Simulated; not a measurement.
Reactions of F2H4SiSn, SMILES `[F][SnH]([F])[SiH3]`.

Calculated with an electronic-structure code (gas phase, PBE0-D4/def2-TZVP geometries, no zero-point term in ΔE). CCSD(T)/CBS is the MP2 limit (def2-TZVPP, def2-QZVPP) plus CCSD(T) − MP2 in def2-TZVPP, frozen cores. This one scheme is used for every species, atoms too. Functionals use def2-TZVPP. No spin–orbit coupling; open shells (•) take unrestricted orbitals. Spin–orbit coupling would lower the free atoms: a little for F, Si; strongly for Sn. def2 core potentials past Kr. Bonds to Ga, Mg, Sn are less sure, by a few kJ/mol each and by 10 to 20 or more in all where they break to atoms, as the def2 sets lack core-valence functions. Scalar relativity is left out up to krypton. Each species was taken in one conformer, which may not be the lowest.

| reaction | r2SCAN-D4 (kJ/mol) | B2PLYP (kJ/mol) | ωB97M-V (kJ/mol) |
| --- | --- | --- | --- |
| `[F][SnH]([F])[SiH3]` + `COB(O)O` → `COB(O)O[SiH3]` + `[F][SnH2][F]` | -38 | -43 | -43 |
| `[F][SnH]([F])[SiH3]` + `[NH2][Mg][OH]` → `[NH2][Mg][O][SiH3]` + `[F][SnH2][F]` | -85 | -91 | -89 |
| `[F][SnH]([F])[SiH3]` + `C[NH][AlH][OH]` → `C[NH][AlH][O][SiH3]` + `[F][SnH2][F]` | -75 | -81 | -80 |
| `[F][SnH]([F])[SiH3]` + HCl → `[F][SnH]([SiH3])[Cl]` + H–F | -30 | -29 | -32 |
| `[F][SnH]([F])[SiH3]` + `C[S][Al]([CH3])[Cl]` → `C[S][SnH]([F])[F]` + `[CH3][Al]([SiH3])[Cl]` | 75 | 77 | 78 |
| `[F][SnH]([F])[SiH3]` + `[F][AlH][SH]` → `[F][AlH][S][SiH3]` + `[F][SnH2][F]` | -24 | -23 | -27 |
| `[F][SnH]([F])[SiH3]` + `O=C=[N][Ga]([F])[F]` → `O=C=[N][SnH]([F])[F]` + `[F][Ga]([F])[SiH3]` | 17 | 18 | 15 |
| `[F][SnH]([F])[SiH3]` → `[SiH3]`• + `[F][SnH][F]`• | 259 | 267 | 283 |
| `[F][SnH]([F])[SiH3]` + `[NH2][Sn][OH]` → `[NH2][Sn][O][SiH3]` + `[F][SnH2][F]` | -70 | -77 | -77 |
| `[F][SnH]([F])[SiH3]` → 2 F• + 4 H• + Si• + Sn• | 2340 | 2301 | 2334 |

(1) Give the CCSD(T)/CBS values in the same order. (Estimate.)

Largest T1 diagnostic: 0.018, for `[F][SnH][F]`•.

Answers

(1) The calculation gave: -41, -89, -77, -37, 74, -25, 15, 295, -75, 2369 kJ/mol.

Wall-clock times of runs on species here (2 to 13 atoms): PBE0-D4/def2-TZVPP single point (23 runs), 0.15 to 4.4 s each on 2 to 4 threads, plus one NVIDIA H100 GPU for one of the runs; PBE0-D4/def2-TZVP vibrational analysis (21 runs), 1.2 s to 2.4 min each on 2 to 4 threads, plus one NVIDIA H100 GPU for 2 of the runs. They ran on various AMD EPYC, Arm Neoverse and Intel Xeon processors (where recorded). Some hosts and some GPUs were shared, and the program was a development build.
